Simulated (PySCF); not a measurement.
PySCF job for SiF2Cl, SMILES F[Si](F)Cl, multiplicity 2, M06-2X/def2-TZVPD. The structure is a stationary point at B3LYP-D3(BJ)/def2-SVP.

```python
import numpy as np
from pyscf import gto, scf, dft, lo
from pyscf.data import radii
from pyscf.prop.polarizability import uks as pol

mol = gto.M(
    atom='''
    Si   -0.43488036   -0.41924052   -0.00000000
    F    -1.14176153    0.24098475    1.29614932
    F    -1.14176154    0.24098475   -1.29614931
    Cl    1.56706074    0.09009657   -0.00000000
    ''',
    basis='def2-TZVPD',
    charge=0,
    spin=1,
    max_memory=1600,
    verbose=4,
)
mf = dft.UKS(mol, xc='m06-2x').density_fit(auxbasis='def2-universal-jkfit')
mf.grids.level = 4
mf.conv_tol = 1e-10
mf.max_cycle = 100
mf.kernel()
fine, coarse = mf.grids, dft.Grids(mol).set(level=1).build(with_non0tab=True)
for _ in range(3):  # follow internal instabilities
    mf.grids = coarse
    mo, _, stable, _ = mf.stability(return_status=True, nroots=4)
    mf.grids = fine
    if stable:
        break
    mf.kernel(mf.make_rdm1(mo, mf.mo_occ))
mf.analyze()

# [left out here: the lines that compute and print the populations, bond orders and multipoles]
```

Log of the run:

```
PySCF version 2.14.0

[INPUT] verbose = 4
[INPUT] num. atoms = 4
[INPUT] num. electrons = 49
[INPUT] charge = 0
[INPUT] spin (= nelec alpha-beta = 2S) = 1
[INPUT] symmetry False subgroup None
[INPUT] Mole.unit = angstrom
[INPUT] Symbol           X                Y                Z      unit          X                Y                Z       unit  Magmom
[INPUT]  1 Si    -0.434880360000  -0.419240520000   0.000000000000 AA   -0.821804777352  -0.792249763120   0.000000000000 Bohr   0.0
[INPUT]  2 F     -1.141761530000   0.240984750000   1.296149320000 AA   -2.157616591264   0.455395177697   2.449367231341 Bohr   0.0
[INPUT]  3 F     -1.141761540000   0.240984750000  -1.296149310000 AA   -2.157616610162   0.455395177697  -2.449367212444 Bohr   0.0
[INPUT]  4 Cl     1.567060740000   0.090096570000   0.000000000000 AA    2.961315619158   0.170257842063   0.000000000000 Bohr   0.0

nuclear repulsion = 213.81376583787
number of shells = 59
number of NR pGTOs = 251
number of NR cGTOs = 169
basis = def2-TZVPD
ecp = {}


[settings echo left out]
init E= -949.730638888901
  alpha nocc = 25  HOMO = -0.19969437847579  LUMO = 0.00486698951021772
  beta  nocc = 24  HOMO = -0.424634161589696  LUMO = -0.19969437847579

WARN: HOMO -0.19969437847579 >= LUMO -0.19969437847579

cycle= 1 E= -949.438752618486  delta_E= 0.292  |g|= 0.481  |ddm|=  1.3
  alpha nocc = 25  HOMO = -0.345413994345165  LUMO = -0.00715854404462376
  beta  nocc = 24  HOMO = -0.407686898608726  LUMO = -0.177763205673905
  HOMO = -0.345413994345  LUMO = -0.177763205674  gap/eV = 4.56201
cycle= 2 E= -949.41214814591  delta_E= 0.0266  |g|= 0.623  |ddm|= 0.745
  alpha nocc = 25  HOMO = -0.327869475881236  LUMO = 0.0145878012205208
  beta  nocc = 24  HOMO = -0.421209913794067  LUMO = -0.136656596485814
  HOMO = -0.327869475881  LUMO = -0.136656596486  gap/eV = 5.20317
cycle= 3 E= -949.529330423817  delta_E= -0.117  |g|= 0.0329  |ddm|= 0.357
  alpha nocc = 25  HOMO = -0.322034425067869  LUMO = 0.0153398731348147
  beta  nocc = 24  HOMO = -0.426146261017118  LUMO = -0.131937198690693
  HOMO = -0.322034425068  LUMO = -0.131937198691  gap/eV = 5.17281
cycle= 4 E= -949.530012820479  delta_E= -0.000682  |g|= 0.0179  |ddm|= 0.0828
  alpha nocc = 25  HOMO = -0.324832616760823  LUMO = 0.0149450412342958
  beta  nocc = 24  HOMO = -0.422185397499463  LUMO = -0.137690774246678
  HOMO = -0.324832616761  LUMO = -0.137690774247  gap/eV = 5.09239
cycle= 5 E= -949.530212330205  delta_E= -0.0002  |g|= 0.00504  |ddm|= 0.0336
  alpha nocc = 25  HOMO = -0.325659747302986  LUMO = 0.014495459583496
  beta  nocc = 24  HOMO = -0.423093008941915  LUMO = -0.138790197739283
  HOMO = -0.325659747303  LUMO = -0.138790197739  gap/eV = 5.08498
cycle= 6 E= -949.5302354618  delta_E= -2.31e-05  |g|= 0.00135  |ddm|= 0.0158
  alpha nocc = 25  HOMO = -0.325766966238717  LUMO = 0.014541537228158
  beta  nocc = 24  HOMO = -0.422938049592759  LUMO = -0.13931906804838
  HOMO = -0.325766966239  LUMO = -0.139319068048  gap/eV = 5.07351
cycle= 7 E= -949.53023804542  delta_E= -2.58e-06  |g|= 0.000348  |ddm|= 0.00624
  alpha nocc = 25  HOMO = -0.325721563339137  LUMO = 0.0145773175893419
  beta  nocc = 24  HOMO = -0.422950785222832  LUMO = -0.139167438012215
  HOMO = -0.325721563339  LUMO = -0.139167438012  gap/eV = 5.07640
cycle= 8 E= -949.530238244538  delta_E= -1.99e-07  |g|= 0.000114  |ddm|= 0.00113
  alpha nocc = 25  HOMO = -0.325741154568  LUMO = 0.0145744094531054
  beta  nocc = 24  HOMO = -0.422949484651771  LUMO = -0.139314094830539
  HOMO = -0.325741154568  LUMO = -0.139314094831  gap/eV = 5.07294
cycle= 9 E= -949.530238262869  delta_E= -1.83e-08  |g|= 3.64e-05  |ddm|= 0.000274
  alpha nocc = 25  HOMO = -0.325737541213655  LUMO = 0.0145804614919369
  beta  nocc = 24  HOMO = -0.422945954486994  LUMO = -0.139279031192793
  HOMO = -0.325737541214  LUMO = -0.139279031193  gap/eV = 5.07379
cycle= 10 E= -949.530238264304  delta_E= -1.43e-09  |g|= 1.02e-05  |ddm|= 8.52e-05
  alpha nocc = 25  HOMO = -0.325737413062058  LUMO = 0.0145802629224997
  beta  nocc = 24  HOMO = -0.422946843637451  LUMO = -0.139288159906492
  HOMO = -0.325737413062  LUMO = -0.139288159906  gap/eV = 5.07354
cycle= 11 E= -949.530238264455  delta_E= -1.5e-10  |g|= 3.2e-06  |ddm|= 2.42e-05
  alpha nocc = 25  HOMO = -0.32573736075183  LUMO = 0.0145802984565244
  beta  nocc = 24  HOMO = -0.42294703934474  LUMO = -0.139288703397909
  HOMO = -0.325737360752  LUMO = -0.139288703398  gap/eV = 5.07353
cycle= 12 E= -949.530238264467  delta_E= -1.25e-11  |g|= 1.36e-06  |ddm|= 6.33e-06
  alpha nocc = 25  HOMO = -0.325737500307724  LUMO = 0.0145803579391362
  beta  nocc = 24  HOMO = -0.422946834793058  LUMO = -0.139288561656095
  HOMO = -0.325737500308  LUMO = -0.139288561656  gap/eV = 5.07353
Extra cycle  E= -949.530238264467  delta_E= 6.82e-13  |g|= 1.28e-06  |ddm|= 2.46e-06
converged SCF energy = -949.530238264467  <S^2> = 0.75206397  2S+1 = 2.0020629
tot grids = 23328
[...]
pop of  0 Si 6s        0.00030 | 0.00026
pop of  0 Si 2px       0.99997 | 0.99997
pop of  0 Si 2py       0.99997 | 0.99996
pop of  0 Si 2pz       0.99997 | 0.99997
pop of  0 Si 3px       0.25040 | 0.24138
pop of  0 Si 3py       0.52114 | 0.13812
pop of  0 Si 3pz       0.19793 | 0.19595
pop of  0 Si 4px       0.00676 | 0.00640
pop of  0 Si 4py       0.00396 | 0.00204
pop of  0 Si 4pz       0.00512 | 0.00469
pop of  0 Si 5px       0.00084 | 0.00080
pop of  0 Si 5py       0.00028 | 0.00027
pop of  0 Si 5pz       0.00188 | 0.00180
pop of  0 Si 6px       0.00002 | 0.00002
pop of  0 Si 6py       0.00003 | 0.00001
pop of  0 Si 6pz       0.00007 | 0.00007
pop of  0 Si 3dxy      0.00556 | 0.00566
pop of  0 Si 3dyz      0.00524 | 0.00542
pop of  0 Si 3dz^2     0.01006 | 0.00681
pop of  0 Si 3dxz      0.00672 | 0.00689
pop of  0 Si 3dx2-y2    0.01354 | 0.00512
pop of  0 Si 4dxy      0.00082 | 0.00073
pop of  0 Si 4dyz      0.00103 | 0.00096
pop of  0 Si 4dz^2     0.00183 | 0.00164
pop of  0 Si 4dxz      0.00193 | 0.00166
pop of  0 Si 4dx2-y2    0.00088 | 0.00113
pop of  0 Si 5dxy      0.00024 | 0.00023
pop of  0 Si 5dyz      0.00050 | 0.00052
pop of  0 Si 5dz^2     0.00054 | 0.00050
pop of  0 Si 5dxz      0.00061 | 0.00059
pop of  0 Si 5dx2-y2    0.00039 | 0.00023
pop of  0 Si 4f-3      0.00047 | 0.00048
pop of  0 Si 4f-2      0.00016 | 0.00020
pop of  0 Si 4f-1      0.00029 | 0.00033
pop of  0 Si 4f+0      0.00135 | 0.00135
pop of  0 Si 4f+1      0.00058 | 0.00055
pop of  0 Si 4f+2      0.00112 | 0.00116
pop of  0 Si 4f+3      0.00056 | 0.00059
pop of  1 F 1s        0.99999 | 0.99999
pop of  1 F 2s        0.92444 | 0.92153
pop of  1 F 3s        0.00122 | 0.00112
pop of  1 F 4s        0.00065 | 0.00038
pop of  1 F 5s        0.00075 | 0.00028
pop of  1 F 6s        0.00040 | 0.00014
pop of  1 F 2px       0.94665 | 0.94809
pop of  1 F 2py       0.96282 | 0.92822
pop of  1 F 2pz       0.91910 | 0.91250
pop of  1 F 3px       0.00132 | 0.00133
pop of  1 F 3py       0.00287 | 0.00061
pop of  1 F 3pz       0.00058 | 0.00057
pop of  1 F 4px       0.00075 | 0.00069
pop of  1 F 4py       0.00074 | 0.00073
pop of  1 F 4pz       0.00107 | 0.00087
pop of  1 F 5px       0.00039 | 0.00039
pop of  1 F 5py       0.00052 | 0.00039
pop of  1 F 5pz       0.00029 | 0.00026
pop of  1 F 3dxy      0.00064 | 0.00058
pop of  1 F 3dyz      0.00148 | 0.00136
pop of  1 F 3dz^2     0.00150 | 0.00148
pop of  1 F 3dxz      0.00147 | 0.00146
pop of  1 F 3dx2-y2    0.00050 | 0.00051
pop of  1 F 4dxy      0.00030 | 0.00022
pop of  1 F 4dyz      0.00063 | 0.00044
pop of  1 F 4dz^2     0.00053 | 0.00052
pop of  1 F 4dxz      0.00049 | 0.00048
pop of  1 F 4dx2-y2    0.00024 | 0.00023
pop of  1 F 5dxy      0.00012 | 0.00008
pop of  1 F 5dyz      0.00020 | 0.00013
pop of  1 F 5dz^2     0.00018 | 0.00017
pop of  1 F 5dxz      0.00016 | 0.00012
pop of  1 F 5dx2-y2    0.00017 | 0.00011
pop of  1 F 4f-3      0.00001 | 0.00001
pop of  1 F 4f-2      0.00004 | 0.00003
pop of  1 F 4f-1      0.00004 | 0.00003
pop of  1 F 4f+0      0.00003 | 0.00003
pop of  1 F 4f+1      0.00004 | 0.00004
pop of  1 F 4f+2      0.00002 | 0.00002
pop of  1 F 4f+3      0.00001 | 0.00001
pop of  2 F 1s        0.99999 | 0.99999
pop of  2 F 2s        0.92444 | 0.92153
pop of  2 F 3s        0.00122 | 0.00112
pop of  2 F 4s        0.00065 | 0.00038
pop of  2 F 5s        0.00075 | 0.00028
pop of  2 F 6s        0.00040 | 0.00014
pop of  2 F 2px       0.94665 | 0.94809
pop of  2 F 2py       0.96282 | 0.92822
pop of  2 F 2pz       0.91910 | 0.91250
pop of  2 F 3px       0.00132 | 0.00133
pop of  2 F 3py       0.00287 | 0.00061
pop of  2 F 3pz       0.00058 | 0.00057
pop of  2 F 4px       0.00075 | 0.00069
pop of  2 F 4py       0.00074 | 0.00073
pop of  2 F 4pz       0.00107 | 0.00087
pop of  2 F 5px       0.00039 | 0.00039
pop of  2 F 5py       0.00052 | 0.00039
pop of  2 F 5pz       0.00029 | 0.00026
pop of  2 F 3dxy      0.00064 | 0.00058
pop of  2 F 3dyz      0.00148 | 0.00136
pop of  2 F 3dz^2     0.00150 | 0.00148
pop of  2 F 3dxz      0.00147 | 0.00146
pop of  2 F 3dx2-y2    0.00050 | 0.00051
pop of  2 F 4dxy      0.00030 | 0.00022
pop of  2 F 4dyz      0.00063 | 0.00044
pop of  2 F 4dz^2     0.00053 | 0.00052
pop of  2 F 4dxz      0.00049 | 0.00048
pop of  2 F 4dx2-y2    0.00024 | 0.00023
pop of  2 F 5dxy      0.00012 | 0.00008
pop of  2 F 5dyz      0.00020 | 0.00013
pop of  2 F 5dz^2     0.00018 | 0.00017
pop of  2 F 5dxz      0.00016 | 0.00012
pop of  2 F 5dx2-y2    0.00017 | 0.00011
pop of  2 F 4f-3      0.00001 | 0.00001
pop of  2 F 4f-2      0.00004 | 0.00003
pop of  2 F 4f-1      0.00004 | 0.00003
pop of  2 F 4f+0      0.00003 | 0.00003
pop of  2 F 4f+1      0.00004 | 0.00004
pop of  2 F 4f+2      0.00002 | 0.00002
pop of  2 F 4f+3      0.00001 | 0.00001
pop of  3 Cl 1s        0.99999 | 0.99999
pop of  3 Cl 2s        0.99988 | 0.99987
pop of  3 Cl 3s        0.93111 | 0.92913
pop of  3 Cl 4s        0.00128 | 0.00098
pop of  3 Cl 5s        0.00084 | 0.00037
pop of  3 Cl 6s        0.00034 | 0.00011
pop of  3 Cl 2px       0.99999 | 0.99998
pop of  3 Cl 2py       0.99999 | 0.99999
pop of  3 Cl 2pz       0.99999 | 0.99999
pop of  3 Cl 3px       0.80573 | 0.76179
pop of  3 Cl 3py       0.96394 | 0.91349
pop of  3 Cl 3pz       0.95657 | 0.95993
pop of  3 Cl 4px       0.00151 | 0.00132
pop of  3 Cl 4py       0.00175 | 0.00035
pop of  3 Cl 4pz       0.00050 | 0.00049
pop of  3 Cl 5px       0.00058 | 0.00031
pop of  3 Cl 5py       0.00020 | 0.00018
pop of  3 Cl 5pz       0.00016 | 0.00016
pop of  3 Cl 6px       0.00010 | 0.00009
pop of  3 Cl 6py       0.00018 | 0.00013
pop of  3 Cl 6pz       0.00013 | 0.00013
pop of  3 Cl 7px       0.00008 | 0.00008
pop of  3 Cl 7py       0.00007 | 0.00005
pop of  3 Cl 7pz       0.00004 | 0.00004
pop of  3 Cl 3dxy      0.00237 | 0.00317
pop of  3 Cl 3dyz      0.00024 | 0.00020
pop of  3 Cl 3dz^2     0.00176 | 0.00199
pop of  3 Cl 3dxz      0.00201 | 0.00191
pop of  3 Cl 3dx2-y2    0.00476 | 0.00461
pop of  3 Cl 4dxy      0.00045 | 0.00021
pop of  3 Cl 4dyz      0.00007 | 0.00007
pop of  3 Cl 4dz^2     0.00013 | 0.00011
pop of  3 Cl 4dxz      0.00033 | 0.00033
pop of  3 Cl 4dx2-y2    0.00032 | 0.00030
pop of  3 Cl 5dxy      0.00011 | 0.00009
pop of  3 Cl 5dyz      0.00002 | 0.00002
pop of  3 Cl 5dz^2     0.00014 | 0.00005
pop of  3 Cl 5dxz      0.00012 | 0.00012
pop of  3 Cl 5dx2-y2    0.00011 | 0.00009
pop of  3 Cl 4f-3      0.00031 | 0.00024
pop of  3 Cl 4f-2      0.00004 | 0.00004
pop of  3 Cl 4f-1      0.00003 | 0.00002
pop of  3 Cl 4f+0      0.00009 | 0.00008
pop of  3 Cl 4f+1      0.00023 | 0.00022
pop of  3 Cl 4f+2      0.00010 | 0.00010
pop of  3 Cl 4f+3      0.00030 | 0.00028
In total            25.00000 | 24.00000
 [note: PySCF takes these on meta-Lowdin orbitals]
 ** Mulliken atomic charges   ( Nelec_alpha | Nelec_beta ) **
charge of  0Si =      1.26115  (     6.77437      5.96447 )
charge of  1F =     -0.49949  (     4.77333      4.72616 )
charge of  2F =     -0.49949  (     4.77333      4.72616 )
charge of  3Cl =     -0.26217  (     8.67896      8.58321 )
Dipole moment(X, Y, Z, Debye):  0.28311, -1.33133, -0.00000
Mulliken charges [ 0.749  -0.2629 -0.2629 -0.2232] spin [0.8883 0.0133 0.0133 0.085 ]
lowdin charges [ 0.1811 -0.2208 -0.2208  0.2605] spin [0.625  0.1131 0.1131 0.1488]
meta_lowdin charges [ 1.2612 -0.4995 -0.4995 -0.2622] spin [0.8099 0.0472 0.0472 0.0957]
bond order Si1-F2: Mayer 0.945, Wiberg (Lowdin) 1.884
bond order Si1-F3: Mayer 0.945, Wiberg (Lowdin) 1.884
bond order F2-F3: Mayer 0.016, Wiberg (Lowdin) 0.230
bond order Si1-Cl4: Mayer 1.159, Wiberg (Lowdin) 2.031
bond order F2-Cl4: Mayer 0.010, Wiberg (Lowdin) 0.243
bond order F3-Cl4: Mayer 0.010, Wiberg (Lowdin) 0.243
dipole / D [ 0.2831 -1.3313 -0.    ] traceless quadrupole (Buckingham) / D A [[-0.355   2.2032  0.    ]
 [ 2.2032  3.1137 -0.    ]
 [ 0.     -0.     -2.7587]]
ESP charges [ 0.4604 -0.1838 -0.1838 -0.0928]
Isotropic polarizability 39.8738471057
Polarizability anisotropy 13.3394494643
```

The calculation finished and met its thresholds.
